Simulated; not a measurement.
Basis sets compared for `O=Cc1ccc(C(=O)c2ccccc2)cc1`. The state is a singlet with charge 0. Geometry r2SCAN-D4/def2-SVP. The program on 4 threads of Arm Neoverse V1 on a shared host; times are rough, and most runs start from earlier orbitals.

```xyz
26

O     4.262    0.437   -3.374
C     4.033   -0.499   -2.641
C     2.795   -0.650   -1.839
C     1.797    0.337   -1.899
C     0.641    0.203   -1.136
C     0.460   -0.928   -0.315
C    -0.801   -1.174    0.463
O    -1.179   -2.321    0.650
C    -1.585   -0.019    0.999
C    -0.994    1.210    1.346
C    -1.768    2.225    1.914
C    -3.135    2.028    2.126
C    -3.729    0.804    1.790
C    -2.955   -0.218    1.243
C     1.447   -1.929   -0.284
C     2.614   -1.782   -1.028
H     4.768   -1.341   -2.521
H     1.957    1.198   -2.555
H    -0.144    0.962   -1.194
H     0.079    1.362    1.201
H    -1.299    3.172    2.196
H    -3.741    2.827    2.562
H    -4.797    0.649    1.963
H    -3.390   -1.190    0.994
H     1.270   -2.813    0.334
H     3.395   -2.550   -0.995
```

Binding counts from free atoms (O triplet, C triplet, H doublet) in the same basis, without a counterpoise term.

| level | functions | energy (Eh) | HOMO (eV) | LUMO (eV) | binding per atom (eV) | wall time |
| --- | --- | --- | --- | --- | --- | --- |
| PBE-D4/def2-SVP | 274 | -688.6565 | -5.83 | -3.31 | 5.57 | 6 s |
| PBE0-D4/def2-SVP | 274 | -688.6932 | -7.45 | -2.53 | 5.43 | 13 s |

**Question.** Estimate the rows for PBE-D4/def2-TZVP (with forces), PBE0-D4/def2-TZVP (with forces).

**Answer.** 
```tsv
level	functions	energy (Eh)	HOMO (eV)	LUMO (eV)	binding per atom (eV)	wall time
PBE-D4/def2-TZVP (with forces)	556	-689.3985	-6.00	-3.46	5.48	20 s
PBE0-D4/def2-TZVP (with forces)	556	-689.4292	-7.52	-2.64	5.34	61 s
```
